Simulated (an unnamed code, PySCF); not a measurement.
Energy difference 3 R1 + R2 + 2 R3 → 5 P1 + P2, each structure at its B3LYP-D3(BJ)/def2-SVP stationary point, reached from a drawn start (curvature not checked).
R1, CH4 (SMILES C) (charge 0, multiplicity 1):
```xyz
5

C      0.0000     0.0000     0.0000
H      0.6347     0.6347     0.6347
H     -0.6347    -0.6347     0.6347
H      0.6347    -0.6347    -0.6347
H     -0.6347     0.6347    -0.6347
```
P1, H2 (SMILES [H][H]) (charge 0, multiplicity 1):
```xyz
2

H      0.00000     0.00000     0.38043
H      0.00000     0.00000    -0.38043
```
R2: NH3 (SMILES N), charge 0, multiplicity 1.
R3: SiH4 (SMILES [SiH4]), charge 0, multiplicity 1.
P2: C3H13NSi2 (SMILES C[Si](C)(C)N[SiH3]), charge 0, multiplicity 1.

P less R. No zero-point or thermal terms. One arrangement of each flexible species, with no search for the lowest.

Cores are frozen in the correlated methods. CBS(a, b) extrapolates the correlation energy as X⁻³ and adds the Hartree–Fock energy of set b.

Codes used: unnamed code (Gaussian basis) for Hartree–Fock, density functionals and correlated methods; PySCF for the D3/D4 terms. Each number belongs to the level named beside it.

The comparison value is 2.98 kcal/mol (MP2/CBS(cc-pV(T+d)Z, cc-pV(Q+d)Z) + ΔCCSD(T)/cc-pV(D+d)Z). It is a level with limits of its own, not the exact answer.

Question: Order these levels by how close they come to the comparison value for the reaction energy, closest first: r2SCAN/def2-TZVPP, BLYP/def2-TZVPP, PBE-D4/def2-TZVPP, B3LYP/def2-TZVPP, BLYP-D3(BJ)/def2-TZVPP. Give each level's value less the comparison value.

Answer: PBE-D4/def2-TZVPP (0.02 kcal/mol), r2SCAN/def2-TZVPP (0.44 kcal/mol), BLYP-D3(BJ)/def2-TZVPP (0.60 kcal/mol), B3LYP/def2-TZVPP (13.66 kcal/mol), BLYP/def2-TZVPP (14.21 kcal/mol)

The unnamed code is a program for electronic structure.
